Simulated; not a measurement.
Values are calculated unless marked as measured or tabulated.
Excited configurations of Bh: one electron is placed in a higher orbital outside [Rn] 5f14 6d4 7s2. The ground configuration is [Rn] 5f14 6d5 7s2. Code: a radial shooting solver on a logarithmic mesh with Libxc functionals. Model: Dirac Kohn-Sham, PBE, spin-unpolarised, spherical densities, finite nucleus; open shells fill j = l - 1/2 first; Fermi nuclear charge, rms radius 5.97 fm (estimated from 0.836 A^(1/3) + 0.57 fm). Excitation = E - E(ground); binding = E(ion) - E, where the ion is the core of charge +1; n* = 1/sqrt(2 binding) in atomic units, and the quantum defect is n - n*.

| outer orbital | excitation (eV) | binding (eV) | n* | quantum defect | eigenvalue (eV) |
|---|---|---|---|---|---|
| 6f5/2 | 6.556 | 0.917 | 3.852 | 2.148 | -0.431 |
| 7p1/2 | 1.598 | 5.874 | 1.522 | 5.478 | -3.039 |
| 7d3/2 | 5.890 | 1.583 | 2.932 | 4.068 | -0.721 |
| 7f5/2 | 6.835 | 0.638 | 4.618 | 2.382 | -0.366 |

The Delta-SCF ionisation energy is 7.473 eV (NIST Atomic Spectra Database: 7.7 eV, semi-empirical). Self-interaction in the functional shifts the binding energies and quantum defects, so they are the method's values and not measured ones. Spin polarisation and multiplet splitting are left out, so open shells lie too high by an amount that depends on their filling.

Beside tabulated values, note that spin-unpolarised runs miss the spin-polarisation part of the exchange energy of open shells.

Cost: 6 timed runs behind this took 0.21 to 0.28 s of wall time each (median 0.24 s), on one thread (processor not recorded).
